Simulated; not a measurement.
Correlation energies from several functionals, in hartree. Species: Ne3+ [He] 2s2 2p3; He+ 1s1; Mc [Rn] 5f14 6d10 7s2 7p3; Sc17+ [He] 2s2; S+ [Ne] 3s2 3p3. Method: non-relativistic Kohn-Sham, exchange-only LDA, spin-polarised, spherical densities, point nucleus; computed with a radial shooting solver on a logarithmic mesh with Libxc functionals. Every spin shell is full or empty, so the densities are truly spherical. Functionals are evaluated on that one density, not self-consistently.

functional      Ne3+         He+       Mc      Sc17+        S+
PW92        -0.50939   -0.029152  -12.514   -0.41966   -1.1552
PZ          -0.50047   -0.029275  -12.531   -0.41974   -1.1498
Chachiyo    -0.49270   -0.028933  -12.392   -0.41490   -1.1319
LYP         -0.22665           0  -6.3888   -0.13867  -0.58816
P86         -0.22150   0.0022546  -8.5116   -0.21579  -0.61320
PW91        -0.22456  -0.0071917  -8.1322   -0.13918  -0.59443
OP (B88)    -0.22936           0  -6.3040   -0.16079  -0.56251
revTPSS     -0.21090           0  -7.6583   -0.11532  -0.55950
Tao-Mo      -0.17191           0  -7.4805  -0.088065  -0.49310

Timing: 5 timed runs behind this needed 0.05 to 0.32 s of wall time each (median 0.08 s), on one thread (processor not recorded).
